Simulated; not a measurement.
`CCOB(F)Cl` → `F[B]Cl`• + `CC[O]`• at 700 K and 1 bar (homolysis of the B–O bond).

Gas-phase electronic energies from the program, PBE0-D4/def2-TZVP geometries. CCSD(T)/CBS is the MP2 limit (def2-TZVPP, def2-QZVPP) plus CCSD(T) − MP2 in def2-TZVPP, frozen cores. This one scheme is used for every species. No spin–orbit coupling; open shells (•) take unrestricted orbitals. Each species was taken in one conformer, which may not be the lowest.

| species | CCSD(T)/CBS energy (Eh) | H − E (kJ/mol) | S (J/(mol·K)) |
| --- | --- | --- | --- |
| `CCOB(F)Cl` | -738.80871 | 286.7 | 466.0 |
| `F[B]Cl`• | -584.37703 | 45.7 | 305.1 |
| `CC[O]`• | -154.20045 | 219.2 | 357.5 |

H − E and S are ideal-gas, rigid-rotor, harmonic terms from PBE0-D4/def2-TZVP, for one conformer and one mirror image of each species, with the whole ground term of open shells counted as degenerate. 1 Eh = 2625.50 kJ/mol, R = 8.31446 J/(mol·K).

**Question.** By hand: ΔE, ΔH, ΔS and ΔG.

**Answer.** ΔE = (-584.37703) + (-154.20045) − (-738.80871) = 0.23123 Eh = 607.1 kJ/mol. Δ(H − E) = 45.7 + 219.2 − 286.7 = -21.8, so ΔH = 585.3 kJ/mol. ΔS = 305.1 + 357.5 − 466.0 = 196.6 J/(mol·K). ΔG = 585.3 − 700 × (196.6)/1000 = 447.7 kJ/mol.

**Question.** By hand: the equilibrium constant, and the temperature at which ΔG would vanish if ΔH and ΔS stayed fixed.

**Answer.** log₁₀ K = −ΔG/(RT ln 10) = -33.4. ΔG = 0 at ΔH/ΔS = 2977 K, far beyond where these terms or the molecules hold.

The number of gas molecules changes by +1, which sets the sign of ΔS. A doubt of 5 kJ/mol in ΔE shifts log₁₀ K by 0.4 here. Other conformers and mirror images would add mixing entropy, several J/(mol·K) or more a flexible species. Modes under 60 cm⁻¹, often nearly free rotors, make the harmonic entropy too high. These are equilibria of isolated gas molecules and say nothing of rates. Largest T1 diagnostic: 0.018 (customary marks: 0.02 for closed shells, 0.045 for open ones).

Wall-clock times of runs on species here (3 to 11 atoms): PBE0-D4/def2-TZVPP single point (3 runs), 0.7 to 12 s each on 2 to 4 threads; CCSD(T)/def2-QZVPP single point, 22 s on 4 threads; MP2/def2-QZVPP single point (2 runs), 23 to 39 s each on 2 to 4 threads; PBE0-D4/def2-TZVP relaxation (3 runs), 4 to 41 s each on 2 to 4 threads; CCSD(T)/def2-TZVPP single point (3 runs), 3 s to 3.5 min each on 2 to 4 threads; PBE0-D4/def2-TZVP vibrational analysis (3 runs), 6 s to 2.6 min each on 2 to 4 threads. They ran on AMD EPYC 7B13 or Arm Neoverse V2 (where recorded). Some hosts were shared with other jobs. The program was a development build.
